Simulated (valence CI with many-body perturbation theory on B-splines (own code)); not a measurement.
**Th LVIII: calculated level list**

Level of theory: valence CI with perturbative core correlation (CI+MBPT): five valence electrons over a frozen Dirac-Fock core [Ar] 3d10, a basis of 11 s, 11 p, 10 d, 8 f, 5 g, 2 h functions for each j, with the one-electron correlation potential Σ1 (screened to all orders), the two-electron term Σ2, the three-electron term Σ3, Breit, model QED; selected single and double excitations, second order for the rest, scaled by the run's own slope (own B-spline code, finite nucleus).

No measured spectrum was set against this ion. As an estimate, large intervals hold to a few tenths of a per cent, small ones and those within an open d or f shell to about a per cent. Among the levels kept, up to 2000 cm⁻¹ of a level comes from second order outside the variational space, and about a tenth of that is noise between levels of different J, which matters for small intervals.

Levels 1 to 45 of 180, with energies above the lowest level, (4s^2 4p1/2^2 4p3/2) J=3/2. "Leading %" is the weight of the configuration and term that name the level; weights of strongly mixed levels are sums over their largest components and can fall short. In the jj column 3d3/2^4 stands for four electrons in 3d with j = 3/2.

| No. | Configuration | Term | J | E (Ry) | Leading % | g | Leading jj |
| --- | --- | --- | --- | --- | --- | --- | --- |
| 1 | 4s2.4p3 | 2P° | 3/2 | 0.000 | 48 | 1.341 | 4s^2 4p1/2^2 4p3/2 (100 %) |
| 2 | 4s2.4p2.4d | 2D | 3/2 | 15.623 | 42 | 0.784 | 4s^2 4p1/2^2 4d3/2 (99 %) |
| 3 | 4s2.4p3 | 4S° | 3/2 | 19.552 | 55 | 1.458 | 4s^2 4p1/2 4p3/2^2 (99 %) |
| 4 | 4s2.4p3 | 2D° | 5/2 | 20.070 | 99 | 1.191 | 4s^2 4p1/2 4p3/2^2 (99 %) |
| 5 | 4s2.4p2.4d | 2D | 5/2 | 20.487 | 34 | 1.199 | 4s^2 4p1/2^2 4d5/2 (98 %) |
| 6 | 4s2.4p3 | 2P° | 1/2 | 20.744 | 99 | 0.654 | 4s^2 4p1/2 4p3/2^2 (99 %) |
| 7 | 4s.4p4 | 4P | 5/2 | 30.059 | 68 | 1.465 | 4s 4p1/2^2 4p3/2^2 (96 %) |
| 8 | 4s.4p4 | 2S | 1/2 | 31.549 | 61 | 2.045 | 4s 4p1/2^2 4p3/2^2 (94 %) |
| 9 | 4s.4p4 | 2P | 3/2 | 31.693 | 45 | 1.177 | 4s 4p1/2^2 4p3/2^2 (90 %) |
| 10 | 4s2.4p2.4d | 4F | 5/2 | 35.071 | 46 | 0.959 | 4s^2 4p1/2 4p3/2 4d3/2 (99 %) |
| 11 | 4s2.4p2.4d | 4F | 3/2 | 35.150 | 39 | 0.898 | 4s^2 4p1/2 4p3/2 4d3/2 (98 %) |
| 12 | 4s2.4p2.4d | 4D | 1/2 | 35.156 | 80 | 0.190 | 4s^2 4p1/2 4p3/2 4d3/2 (99 %) |
| 13 | 4s2.4p2.4d | 2G | 7/2 | 35.616 | 54 | 1.022 | 4s^2 4p1/2 4p3/2 4d3/2 (98 %) |
| 14 | 4s2.4p2.4d | 2D | 5/2 | 37.051 | 37 | 1.157 | 4s^2 4p1/2 4p3/2 4d3/2 (96 %) |
| 15 | 4s2.4p2.4d | 2D | 3/2 | 37.247 | 35 | 1.193 | 4s^2 4p1/2 4p3/2 4d3/2 (91 %) |
| 16 | 4s2.4p2.4d | 2P | 1/2 | 37.330 | 38 | 1.693 | 4s^2 4p1/2 4p3/2 4d3/2 (95 %) |
| 17 | 4s2.4p2.4f | 2F° | 5/2 | 37.656 | 40 | 0.847 | 4s^2 4p1/2^2 4f5/2 (98 %) |
| 18 | 4s2.4p2.4f | 2F° | 7/2 | 39.123 | 36 | 1.138 | 4s^2 4p1/2^2 4f7/2 (98 %) |
| 19 | 4s2.4p2.4d | 4D | 7/2 | 39.220 | 48 | 1.307 | 4s^2 4p1/2 4p3/2 4d5/2 (100 %) |
| 20 | 4s2.4p2.4d | 2G | 9/2 | 39.815 | 63 | 1.183 | 4s^2 4p1/2 4p3/2 4d5/2 (99 %) |
| 21 | 4s2.4p2.4d | 2P | 3/2 | 39.863 | 46 | 1.340 | 4s^2 4p1/2 4p3/2 4d5/2 (97 %) |
| 22 | 4s2.4p2.4d | 2F | 5/2 | 40.056 | 36 | 1.117 | 4s^2 4p1/2 4p3/2 4d5/2 (98 %) |
| 23 | 4s2.4p3 | 2P° | 3/2 | 40.390 | 51 | 1.313 | 4s^2 4p3/2^3 (99 %) |
| 24 | 4s2.4p2.4d | 4P | 5/2 | 41.049 | 38 | 1.282 | 4s^2 4p1/2 4p3/2 4d5/2 (96 %) |
| 25 | 4s2.4p2.4d | 2F | 7/2 | 41.161 | 63 | 1.130 | 4s^2 4p1/2 4p3/2 4d5/2 (97 %) |
| 26 | 4s2.4p2.4d | 2D | 3/2 | 41.413 | 60 | 0.934 | 4s^2 4p1/2 4p3/2 4d5/2 (98 %) |
| 27 | 4s2.4p2.4d | 2P | 1/2 | 41.557 | 56 | 1.212 | 4s^2 4p1/2 4p3/2 4d5/2 (97 %) |
| 28 | 4s.4p3.4d | 4D° | 5/2 | 45.451 | 29 | 1.256 | 4s 4p1/2^2 4p3/2 4d3/2 (97 %) |
| 29 | 4s.4p3.4d | 4D° | 3/2 | 45.514 | 28 | 1.270 | 4s 4p1/2^2 4p3/2 4d3/2 (97 %) |
| 30 | 4s.4p3.4d | 4P° | 1/2 | 45.539 | 47 | 2.356 | 4s 4p1/2^2 4p3/2 4d3/2 (98 %) |
| 31 | 4s.4p3.4d | 4F° | 7/2 | 45.973 | 23 | 1.243 | 4s 4p1/2^2 4p3/2 4d3/2 (94 %) |
| 32 | 4s.4p3.4d | 2D° | 3/2 | 46.864 | 31 | 1.002 | 4s 4p1/2^2 4p3/2 4d3/2 (90 %) |
| 33 | 4s.4p3.4d | 2F° | 5/2 | 47.456 | 34 | 0.922 | 4s 4p1/2^2 4p3/2 4d3/2 (94 %) |
| 34 | 4s.4p3.4d | 4D° | 1/2 | 47.471 | 46 | 0.545 | 4s 4p1/2^2 4p3/2 4d3/2 (95 %) |
| 35 | 4s.4p3.4d | 4F° | 9/2 | 49.503 | 50 | 1.343 | 4s 4p1/2^2 4p3/2 4d5/2 (98 %) |
| 36 | 4s.4p4 | 4P | 3/2 | 50.100 | 78 | 1.553 | 4s 4p1/2 4p3/2^3 (94 %) |
| 37 | 4s.4p3.4d | 4D° | 5/2 | 50.415 | 30 | 1.375 | 4s 4p1/2^2 4p3/2 4d5/2 (97 %) |
| 38 | 4s.4p3.4d | 2F° | 7/2 | 50.923 | 32 | 1.253 | 4s 4p1/2^2 4p3/2 4d5/2 (92 %) |
| 39 | 4s.4p4 | 2D | 5/2 | 50.954 | 67 | 1.306 | 4s 4p1/2 4p3/2^3 (94 %) |
| 40 | 4s.4p3.4d | 2D° | 3/2 | 51.003 | 35 | 1.126 | 4s 4p1/2^2 4p3/2 4d5/2 (92 %) |
| 41 | 4s2.4p.4d2 | 4G° | 5/2 | 51.097 | 50 | 0.757 | 4s^2 4p1/2 4d3/2^2 (95 %) |
| 42 | 4s.4p3.4d | 4D° | 7/2 | 51.590 | 30 | 1.201 | 4s 4p1/2^2 4p3/2 4d5/2 (93 %) |
| 43 | 4s.4p4 | 2P | 1/2 | 51.998 | 59 | 1.359 | 4s 4p1/2 4p3/2^3 (92 %) |
| 44 | 4s.4p3.4d | 2P° | 1/2 | 52.048 | 48 | 0.678 | 4s 4p1/2^2 4p3/2 4d5/2 (96 %) |
| 45 | 4s.4p4 | 2P | 3/2 | 52.095 | 44 | 1.080 | 4s 4p1/2 4p3/2^3 (92 %) |

The ionisation energy to 4s2.4p2 3P_0 of the next ion comes out as 3595.6 eV (NIST: 3593 ± 6 eV (theoretical)). All 180 levels together are meant to be complete up to 74.558 Ry.

Timing: the run behind this took 5.2 min (wall time) on one thread of Arm Neoverse V1. The host was shared, so the time is rough.
